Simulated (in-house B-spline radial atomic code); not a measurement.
## Removing one electron from the berkelium ion Bk⁶⁵⁺

Closed shell [Ar] 3d10 4s2 (4p1/2)2. Computed with a B-spline radial code for spherical atoms: Koopmans values of Dirac-Hartree-Fock plus a diagonal self-energy, in second order or with its direct term screened (direct RPA, with the hole-particle interaction, or full time-dependent Hartree-Fock), linearised in energy; no-pair Dirac-Coulomb Hamiltonian, finite nucleus. Shifts add to the Koopmans value (the ΔSCF shift is orbital relaxation alone); the final value takes TDHF screening with Breit and QED.

The shells are closed in jj coupling only; the real ground state mixes other jj configurations.

Command:
```bash
python run_mb.py task.json out
```
Settings (nuclear radius in fm, box in bohr, cutoff in hartree; a minus after a letter marks j = l - 1/2):
```
basis_form          2
Z                   97
core_configuration  [Ar] 3d10 4s2 4p-2
rms_radius          5.81532
mass_number         247
speed_of_light      137.036
box_radius          2.119
lmax                7
intervals           55
virtual_cutoff      37636.0
```

Time taken, with all properties: 29 s on 1 thread of Arm Neoverse N1, on a shared host.

Energies in eV:

```csv
subshell,Koopmans,ΔSCF shift,second order,direct RPA,hole-particle,TDHF,Breit + QED,final
4p1/2,4953.21,-0.558,?,?,?,?,?,?
4s1/2,5117.49,-0.511,1.135,1.229,1.075,1.092,-10.353,5108.23
```

What does the self-energy do to 4p1/2?

It shifts the removal energy by 1.687 eV in second order, 1.612 with direct RPA, 1.637 with the hole-particle term and 1.669 with TDHF screening (quasi-particle weight 0.998); Breit and QED add -9.985 eV. The final value is 4944.89 eV, against 4940 ± 30 eV (NIST, tabulated theory).
